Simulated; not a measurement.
The protactinium ion Pa33+, 58 electrons, occupied as [Kr] 4d10 4f12.

Method: scalar-relativistic Kohn-Sham, PBE, spin-unpolarised, spherical densities, point nucleus; computed with a radial shooting solver on a logarithmic mesh with Libxc functionals.

Energy parts (hartree):
| part | energy |
|---|---|
| total | -26671.5389 |
| kinetic | 31343.5345 |
| electron-nucleus | -65183.5196 |
| Hartree | 7590.3164 |
| exchange-correlation | -421.8701 |

Orbitals (lengths in bohr, moments of r in powers of bohr; <r^-3> diverges for s and p1/2):
orbital  occ.  eigenvalue (hartree)      <r>  <r^-3>
1s          2             -4193.990  0.01386       -
2s          2             -812.2941  0.05819       -
2p          6             -683.3879  0.05410   45430
3s          2             -232.3714   0.1499       -
3p          6             -196.4557   0.1539   11030
3d         10             -165.0293   0.1398    1238
4s          2             -85.27291   0.3207       -
4p          6             -73.27594   0.3425    3022
4d         10             -61.18531   0.3509   315.8
4f         12             -48.53626   0.3377   73.32

The highest occupied level is 4f at -1320.7 eV. For comparison, the ionisation energy in NIST's Atomic Spectra Database is 1300 eV (theoretical). In exact Kohn-Sham theory the highest level is minus the ionisation energy, but local and semilocal functionals leave it too shallow, through self-interaction and a potential that decays too fast; potentials with the right tail come closer. Summed over all electrons, <r^2> = 4.491 bohr^2, which gives a Langevin (diamagnetic) susceptibility term of -3.56 x 10^-6 cm^3/mol. The density falls to 0.001 e/bohr^3 at r = 1.10 bohr.

Beside tabulated values, note that spin-unpolarised runs miss the spin-polarisation part of the exchange energy of open shells, and scalar-relativistic runs lack spin-orbit coupling.

Time and hardware: the run behind this took 0.13 s of wall time on one thread (processor not recorded).
